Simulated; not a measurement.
Total energies of CoH(CO)4 (C4HCoO4) from the program at PBE0-D4/def2-TZVP, gas phase (1 Eh = 27.2114 eV = 2625.5 kJ/mol). The reference geometry is relaxed at r2SCAN-D4/def2-SVP.

```
atom    x (Å)    y (Å)    z (Å)
 Co1   0.0025   0.0643   0.0190
  H2   0.0582   1.4763   0.4372
  C3  -0.0643  -1.6472  -0.4879
  O4  -0.1070  -2.7447  -0.8130
  C5  -0.4127  -0.1146   1.7364
  O6  -0.6755  -0.1664   2.8522
  C7   1.6960   0.4276  -0.3733
  O8   2.7804   0.7222  -0.6055
  C9  -1.2423   0.7431  -1.0503
 O10  -2.0353   1.2394  -1.7148
```

```csv
state,geometry,energy (Eh)
charge 0 singlet,reference,-1836.21832
charge 1 doublet,reference,-1835.88884
charge 1 doublet,relaxed at r2SCAN-D4/def2-SVP,-1835.92552
charge 0 triplet,relaxed at r2SCAN-D4/def2-SVP,-1836.15434
free Co atom (quartet),–,-1382.49072
free H atom (doublet),–,-0.50104
free C atom (triplet),–,-37.80537
free O atom (triplet),–,-75.01860
```

Task: Work out the vertical ionisation energy to the doublet.

Result: E(charge 1 doublet) − E(charge 0 singlet) = -1835.88884 − (-1836.21832) = 0.32948 Eh = 8.97 eV. For comparison, −ε of the highest occupied level is 7.72 eV at this level, 1.25 eV less.

Task: How much does the charge 1 doublet relax, and what is the adiabatic ionisation energy?

Result: Relaxation: -1835.88884 − (-1835.92552) = 0.03668 Eh = 1.00 eV. Adiabatic ionisation energy: 0.29280 Eh = 7.97 eV, without zero-point energy. 

Task: Which of the charge 0 states is lowest, and how far above it are the others?

Result: The singlet. triplet: -1836.15434 − (-1836.21832) = 0.06398 Eh = 168.0 kJ/mol.

Task: What is the binding energy per atom against free atoms?

Result: Atoms: 1 × (-1382.49072) + 1 × (-0.50104) + 4 × (-37.80537) + 4 × (-75.01860) = -1834.28764 Eh. Binding: -1834.28764 − (-1836.21832) = 1.93068 Eh = 52.54 eV, or 5.25 eV for each of 10 atoms (no zero-point energy, no counterpoise term).

Run times: 4 timed runs behind this (PBE0-D4/def2-TZVP single point; inputs of 10 atoms) took 8.5 to 89 s of wall time each, on 4 threads of Arm Neoverse V2. Launch command: `dft run in.yaml --threads 4 --pin off --events-out ev --progress --plain --max-ram 8704MiB`. The hosts were shared with other jobs. The program was a development build.
